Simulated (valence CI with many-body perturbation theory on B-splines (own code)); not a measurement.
**Rg78+: electric-dipole lines**

Level of theory: valence CI with perturbative core correlation (CI+MBPT): five valence electrons over a frozen Dirac-Fock core [Ar] 3d10, radial functions for each j: 11 s, 11 p, 10 d, 8 f, 5 g, 2 h, with the one-electron correlation potential Σ1 (screened to all orders), the two-electron term Σ2, the three-electron term Σ3, Breit, model QED; selected single and double excitations, second order for the rest, scaled by the run's own slope (own B-spline code, finite nucleus).

No measured spectrum was set against this ion. As an estimate, large intervals hold to a few tenths of a per cent, small ones and those within an open d or f shell to about a per cent. Among the levels kept, up to 2300 cm⁻¹ of a level comes from second order outside the variational space, and about a tenth of that is noise between levels of different J, which matters for small intervals. The start configuration was taken from a lighter ion of the sequence.

Lines 151 to 200 of 572 in falling wavelength, among levels below 2281.0 eV, chosen from the strongest by gf and those to the six lowest levels. Wavelengths and rates use the calculated energies. Electric multipoles are in the length gauge, E1 and E2 with the static RPA response of the core. Weak lines are less certain than strong ones. Lines between different terms over intervals too small for the method are left out, as are lines whose strength nearly cancels. Where a level lies close to another of its J and parity, the split of strength between their lines is uncertain. The highest levels of a list are the least certain.

Levels are named by their leading jj configuration (3d3/2^4 stands for four electrons in 3d with j = 3/2), which in mixed levels can hold well under half, so a name can repeat and another be missing. Letters in brackets count levels of one name in rising energy.

```csv
λ vac (nm),Upper,Lower,A (s⁻¹),S (a.u.) with core polarisation,S without
3.391,(4s^2 4p1/2 4d5/2 4f7/2) J=3/2 [a],(4s^2 4p1/2 4d5/2^2) J=3/2,4.78e+11,3.68e-02,3.81e-02
3.386,(4s 4p1/2^2 4d3/2 4f7/2) J=7/2 [b],(4s 4p1/2^2 4d3/2 4d5/2) J=5/2 [b],3.99e+11,6.12e-02,6.33e-02
3.385,(4s 4p1/2^2 4d3/2 4f7/2) J=3/2,(4s 4p1/2^2 4d3/2 4d5/2) J=1/2,4.61e+11,3.53e-02,3.65e-02
3.381,(4s^2 4p1/2 4d5/2 4f7/2) J=5/2 [a],(4s^2 4p1/2 4d5/2^2) J=3/2,9.44e+10,1.08e-02,1.12e-02
3.372,(4s 4p1/2^2 4p3/2 4f7/2) J=5/2 [a],(4s 4p1/2^2 4p3/2 4d5/2) J=3/2 [a],4.86e+11,5.52e-02,5.71e-02
3.370,(4s^2 4p1/2 4d3/2 4f7/2) J=5/2 [b],(4s^2 4p1/2 4d3/2 4d5/2) J=3/2 [b],4.08e+11,4.63e-02,4.78e-02
3.356,(4s 4p1/2^2 4p3/2 4f7/2) J=5/2 [b],(4s 4p1/2^2 4p3/2 4d5/2) J=3/2 [b],4.50e+11,5.03e-02,5.20e-02
3.352,(4s^2 4p1/2 4d3/2 4f7/2) J=9/2 [a],(4s^2 4p1/2 4d3/2 4d5/2) J=9/2,9.23e+10,1.71e-02,1.78e-02
3.350,(4s^2 4p1/2 4d5/2 4f7/2) J=3/2 [b],(4s^2 4p1/2 4d5/2^2) J=1/2,6.50e+11,4.82e-02,4.99e-02
3.345,(4s^2 4p1/2^2 4f7/2) J=7/2,(4s^2 4p1/2^2 4d5/2) J=5/2,7.27e+11,1.07e-01,1.11e-01
3.345,(4s 4p1/2^2 4d3/2 4f7/2) J=7/2 [b],(4s 4p1/2^2 4d3/2 4d5/2) J=7/2 [b],1.09e+11,1.62e-02,1.67e-02
3.344,(4s^2 4p1/2 4d3/2 4f7/2) J=5/2 [a],(4s^2 4p1/2 4d3/2 4d5/2) J=3/2 [a],4.82e+11,5.34e-02,5.53e-02
3.341,(4s^2 4p1/2 4p3/2 4f7/2) J=7/2 [a],(4s^2 4p1/2 4p3/2 4d5/2) J=5/2 [a],3.70e+11,5.45e-02,5.63e-02
3.341,(4s 4p1/2^2 4d3/2 4f7/2) J=5/2 [b],(4s 4p1/2^2 4d3/2 4d5/2) J=3/2 [b],2.74e+11,3.02e-02,3.13e-02
3.339,(4s^2 4p1/2 4d5/2 4f7/2) J=1/2,(4s^2 4p1/2 4d5/2^2) J=1/2,8.57e+11,3.15e-02,3.26e-02
3.333,(4s^2 4p1/2 4d3/2 4f7/2) J=7/2 [a],(4s^2 4p1/2 4d3/2 4d5/2) J=5/2 [a],4.94e+11,7.22e-02,7.47e-02
3.332,(4s 4p1/2^2 4p3/2 4f7/2) J=7/2 [a],(4s 4p1/2^2 4p3/2 4d5/2) J=5/2 [a],4.73e+11,6.91e-02,7.14e-02
3.330,(4s^2 4p1/2 4d3/2 4f7/2) J=3/2,(4s^2 4p1/2 4d3/2 4d5/2) J=1/2,5.60e+11,4.08e-02,4.23e-02
3.326,(4s^2 4p1/2 4d5/2 4f7/2) J=7/2 [b],(4s^2 4p1/2 4d5/2^2) J=5/2,9.88e+11,1.44e-01,1.48e-01
3.326,(4s^2 4p1/2 4d5/2 4f7/2) J=5/2 [b],(4s^2 4p1/2 4d5/2^2) J=5/2,2.08e+11,2.27e-02,2.35e-02
3.325,(4s 4p1/2^2 4d3/2 4f7/2) J=5/2 [b],(4s 4p1/2^2 4d3/2 4d5/2) J=5/2 [b],2.30e+11,2.51e-02,2.60e-02
3.323,(4s 4p1/2^2 4d3/2 4f7/2) J=7/2 [a],(4s 4p1/2^2 4d3/2 4d5/2) J=5/2 [a],5.01e+11,7.26e-02,7.50e-02
3.320,(4s^2 4p1/2 4d3/2 4f7/2) J=9/2 [a],(4s^2 4p1/2 4d3/2 4d5/2) J=7/2 [a],5.19e+11,9.38e-02,9.70e-02
3.319,(4s 4p1/2^2 4d3/2 4f7/2) J=5/2 [a],(4s 4p1/2^2 4d3/2 4d5/2) J=3/2 [a],5.31e+11,5.75e-02,5.94e-02
3.309,(4s 4p1/2^2 4d3/2 4f7/2) J=9/2 [b],(4s 4p1/2^2 4d3/2 4d5/2) J=7/2 [b],4.90e+11,8.76e-02,9.06e-02
3.309,(4s^2 4p1/2 4d5/2 4f7/2) J=5/2 [b],(4s^2 4p1/2 4d5/2^2) J=3/2,1.05e+12,1.13e-01,1.17e-01
3.307,(4s^2 4p1/2 4d3/2 4f7/2) J=5/2 [b],(4s^2 4p1/2 4p3/2 4f5/2) J=3/2 [b],1.91e+11,2.04e-02,2.11e-02
3.305,(4s^2 4p1/2 4d3/2 4f7/2) J=7/2 [a],(4s^2 4p1/2 4d3/2 4d5/2) J=7/2 [a],2.11e+11,3.00e-02,3.11e-02
3.305,(4s^2 4p1/2 4d3/2 4f7/2) J=3/2,(4s^2 4p1/2 4d3/2 4d5/2) J=3/2 [a],2.98e+11,2.13e-02,2.20e-02
3.301,(4s^2 4p1/2 4p3/2 4f7/2) J=5/2 [a],(4s^2 4p1/2 4p3/2 4d5/2) J=3/2 [a],7.13e+11,7.59e-02,7.86e-02
3.298,(4s 4p1/2^2 4d3/2 4f7/2) J=9/2 [a],(4s 4p1/2^2 4d3/2 4d5/2) J=7/2 [a],4.95e+11,8.75e-02,9.04e-02
3.297,(4s^2 4p1/2 4d5/2 4f7/2) J=9/2 [b],(4s^2 4p1/2 4d5/2^2) J=9/2,9.78e+10,1.73e-02,1.80e-02
3.296,(4s 4p1/2^2 4d3/2 4f7/2) J=3/2,(4s 4p1/2^2 4d3/2 4d5/2) J=3/2 [b],1.71e+11,1.21e-02,1.25e-02
3.296,(4s^2 4p1/2 4p3/2 4f7/2) J=7/2 [b],(4s^2 4p1/2 4p3/2 4d5/2) J=5/2 [a],2.49e+11,3.52e-02,3.64e-02
3.293,(4s^2 4p1/2 4d5/2 4f7/2) J=7/2 [b],(4s^2 4p1/2 4d5/2^2) J=9/2,9.41e+10,1.33e-02,1.37e-02
3.293,(4s^2 4p1/2 4d3/2 4f7/2) J=5/2 [a],(4s^2 4p1/2 4d3/2 4d5/2) J=5/2 [a],2.77e+11,2.92e-02,3.03e-02
3.292,(4s 4p1/2^2 4p3/2 4f7/2) J=7/2 [b],(4s 4p1/2^2 4p3/2 4d5/2) J=7/2 [b],7.95e+10,1.12e-02,1.16e-02
3.292,(4s^2 4p1/2 4d5/2 4f7/2) J=11/2 [b],(4s^2 4p1/2 4d5/2^2) J=9/2,1.60e+12,3.38e-01,3.50e-01
3.286,(4s 4p1/2^2 4p3/2 4f7/2) J=9/2 [b],(4s 4p1/2^2 4p3/2 4d5/2) J=7/2 [b],6.00e+11,1.05e-01,1.09e-01
3.285,(4s^2 4p1/2 4d3/2 4f7/2) J=7/2 [b],(4s^2 4p1/2 4p3/2 4f5/2) J=5/2 [b],2.48e+11,3.47e-02,3.59e-02
3.281,(4s^2 4p1/2 4d3/2 4f7/2) J=11/2,(4s^2 4p1/2 4d3/2 4d5/2) J=9/2,5.17e+11,1.08e-01,1.12e-01
3.281,(4s 4p1/2^2 4p3/2 4f7/2) J=3/2,(4s 4p1/2^2 4p3/2 4d5/2) J=3/2 [a],2.91e+11,2.03e-02,2.10e-02
3.273,(4s 4p1/2^2 4p3/2 4f7/2) J=5/2 [a],(4s 4p1/2^2 4p3/2 4d5/2) J=5/2 [a],2.24e+11,2.33e-02,2.41e-02
3.270,(4s^2 4p1/2 4d5/2 4f7/2) J=9/2 [b],(4s^2 4p1/2 4d5/2^2) J=7/2,1.93e+12,3.32e-01,3.44e-01
3.250,(4s 4p1/2^2 4d3/2 4f7/2) J=11/2,(4s 4p1/2^2 4d3/2 4d5/2) J=9/2,4.50e+11,9.16e-02,9.46e-02
3.248,(4s 4p1/2^2 4d5/2^2) J=7/2,(4s^2 4p1/2 4p3/2 4f5/2) J=5/2 [b],7.70e+10,1.04e-02,1.08e-02
3.245,(4s^2 4p1/2 4p3/2 4f7/2) J=11/2,(4s^2 4p1/2 4p3/2 4d5/2) J=9/2,8.11e+11,1.64e-01,1.70e-01
3.234,(4s^2 4p1/2 4d3/2 4f7/2) J=9/2 [b],(4s^2 4p1/2 4p3/2 4f5/2) J=7/2 [b],4.63e+11,7.72e-02,8.00e-02
3.229,(4s^2 4p1/2 4p3/2 4f7/2) J=9/2 [b],(4s^2 4p1/2 4p3/2 4d5/2) J=9/2,2.09e+11,3.47e-02,3.60e-02
3.226,(4s 4p1/2^2 4p3/2 4f7/2) J=11/2,(4s 4p1/2^2 4p3/2 4d5/2) J=9/2,7.45e+11,1.48e-01,1.53e-01
```

A run of the calculation behind this took 4.9 min of wall time on one thread of Arm Neoverse V2. The host was shared with other jobs, which can slow a run.
